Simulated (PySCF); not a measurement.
[Co(NCH)4]2+: Co(II) (d7), charge +2. The structure is a model geometry with rigid ligands and bond lengths from ionic radii, not a minimum; coordination tetrahedral, point group Td, metal–donor distances 2.04 Å.

```
13

Co    0.000    0.000    0.000
N     1.181    1.181    1.181
C     1.845    1.845    1.845
H     2.468    2.468    2.468
N    -1.181   -1.181    1.181
C    -1.845   -1.845    1.845
H    -2.468   -2.468    2.468
N    -1.181    1.181   -1.181
C    -1.845    1.845   -1.845
H    -2.468    2.468   -2.468
N     1.181   -1.181   -1.181
C     1.845   -1.845   -1.845
H     2.468   -2.468   -2.468
```

Method (PySCF 2.14, density fitting): CASSCF(7,5) with orbitals averaged over all microstates of the shell, strongly contracted NEVPT2 on the averaged canonical orbitals; basis x2c-TZVPall on the metal, x2c-SVPall elsewhere; spin-free X2C; gas phase; spin-orbit coupling by state interaction with the mean-field operator over all roots.

Problem. What is the ground state?

Solution. 4A2 (S = 3/2, orbital degeneracy 1), with 4.0 electrons in the lower (e-type) set and 3.0 in the upper (t2-type) set, by NEVPT2.

Problem. List the excited states of the same spin.

Solution. By NEVPT2: 4T2 at 4563 cm⁻¹; 4T1 at 7908 cm⁻¹ (1265 nm); 4T1 at 20435 cm⁻¹ (489 nm). The strongest, at 20435 cm⁻¹, has f = 5.6e-04.

Problem. Which is the lowest state of another spin?

Solution. 2E at 19057 cm⁻¹ by NEVPT2; CASSCF alone puts it at 20368 cm⁻¹ above the same ground state.

Problem. Give the fitted ligand-field and repulsion parameters.

Solution. At CASSCF level (the NEVPT2 levels don't fit a ligand-field model well): orbital energies 0, 0, 3629, 3629, 3629 cm⁻¹; 10Dq = 3629 cm⁻¹; B = 1189 cm⁻¹; C = 4439 cm⁻¹; B over its free-ion value at the same level 0.951; rms of the fit 86 cm⁻¹; ζ = 512 cm⁻¹ (free ion 526).

Problem. What magnetic behaviour follows?

Solution. The ground multiplet follows a spin Hamiltonian with S = 3/2, g = 2.270, 2.270, 2.270, D = 0 (spin-orbit part alone); the lowest levels hold 98 % of the spin-free ground state. μeff is 4.51 μB at 300 K and 4.40 μB at 10 K; the spin-only value is 3.88 μB.

NEVPT2 lifts 4T2 from 3671 to 4563 cm⁻¹; on the d shell alone such lifts tend to overshoot. Gaps between spin states lean to high spin in this active space.

The job took 15 s on one thread of Arm Neoverse V2 (shared host), with 180 basis functions, launched as `OMP_NUM_THREADS=1 python lf_run.py task.json out`.
